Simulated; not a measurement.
The mendelevium ion Md4+, configuration [Xe] 4f14 5d10 5f11 6s1 6p6 6d1 (not the ground configuration).

Method: scalar-relativistic Kohn-Sham, AM05, spin-polarised, spherical densities, point nucleus; open shells are filled with parallel spins first (spin-orbit coupling, left out, can overturn this in heavy ions); computed with a radial shooting solver on a logarithmic mesh with Libxc functionals.

Energy parts (hartree):
part                       energy
total                 -35631.8990
kinetic                44052.8546
electron-nucleus      -92031.7544
Hartree                12890.6356
exchange-correlation    -543.6348

Orbitals (lengths in bohr, moments of r in powers of bohr; r(90%) holds 90 % of the orbital's charge):
| orbital | occ. | eigenvalue (hartree) | <r^4> | r(90%) | <1/r> |
|---|---|---|---|---|---|
| 1s up | 1 | -5389.214 | 1.160e-07 | 0.0221 | 148.0 |
| 1s down | 1 | -5389.209 | 1.160e-07 | 0.0221 | 148.0 |
| 2s up | 1 | -1047.269 | 0.00001513 | 0.0776 | 34.89 |
| 2s down | 1 | -1047.265 | 0.00001513 | 0.0776 | 34.89 |
| 2p up | 3 | -835.8003 | 0.00001548 | 0.0780 | 27.26 |
| 2p down | 3 | -835.7961 | 0.00001548 | 0.0780 | 27.26 |
| 3s up | 1 | -273.4393 | 0.0005334 | 0.188 | 12.70 |
| 3s down | 1 | -273.4190 | 0.0005334 | 0.188 | 12.70 |
| 3p up | 3 | -216.0589 | 0.0006947 | 0.202 | 10.60 |
| 3p down | 3 | -216.0375 | 0.0006946 | 0.202 | 10.60 |
| 3d up | 5 | -173.8568 | 0.0005444 | 0.190 | 9.710 |
| 3d down | 5 | -173.8387 | 0.0005443 | 0.190 | 9.711 |
| 4s up | 1 | -74.68700 | 0.01030 | 0.392 | 5.562 |
| 4s down | 1 | -74.67033 | 0.01030 | 0.392 | 5.562 |
| 4p up | 3 | -56.04973 | 0.01521 | 0.433 | 4.737 |
| 4p down | 3 | -56.03376 | 0.01521 | 0.433 | 4.737 |
| 4d up | 5 | -39.97885 | 0.01864 | 0.458 | 4.271 |
| 4d down | 5 | -39.96109 | 0.01862 | 0.457 | 4.272 |
| 4f up | 7 | -23.82147 | 0.01868 | 0.459 | 3.933 |
| 4f down | 7 | -23.79851 | 0.01864 | 0.459 | 3.933 |
| 5s up | 1 | -18.78055 | 0.1650 | 0.781 | 2.583 |
| 5s down | 1 | -18.71966 | 0.1643 | 0.780 | 2.586 |
| 5p up | 3 | -12.77376 | 0.2836 | 0.896 | 2.181 |
| 5p down | 3 | -12.70012 | 0.2821 | 0.895 | 2.185 |
| 5d up | 5 | -7.22590 | 0.5329 | 1.05 | 1.838 |
| 5d down | 5 | -7.14008 | 0.5294 | 1.05 | 1.842 |
| 6s up | 1 | -4.16020 | 3.493 | 1.68 | 1.124 |
| 6s down | 0 | -4.05888 | 3.543 | 1.68 | 1.120 |
| 6p up | 3 | -2.66942 | 8.178 | 2.08 | 0.8883 |
| 6p down | 3 | -2.58245 | 8.435 | 2.10 | 0.8814 |
| 5f up | 7 | -2.13635 | 2.402 | 1.53 | 1.332 |
| 5f down | 4 | -2.03975 | 2.462 | 1.53 | 1.333 |
| 6d up | 1 | -1.39642 | 31.01 | 2.92 | 0.6298 |
| 6d down | 0 | -1.33512 | 33.76 | 2.99 | 0.6176 |
| 7s up | 0 | -1.32993 | 78.58 | 3.66 | 0.4902 |
| 7s down | 0 | -1.28871 | 84.62 | 3.73 | 0.4809 |
| 7p up | 0 | -0.96951 | 186.6 | 4.54 | 0.3933 |

The highest occupied level is 6d up at -37.998 eV. The configuration is held as typed, so some empty levels lie below it. The density falls to 0.001 e/bohr^3 at r = 3.33 bohr. Summed over all electrons, <r^2> = 46.16 bohr^2, which gives a Langevin (diamagnetic) susceptibility term of -36.6 x 10^-6 cm^3/mol. Spin moment in Bohr magnetons: 5.

Time and hardware: the calculation behind this took 0.41 s on one thread (processor not recorded).
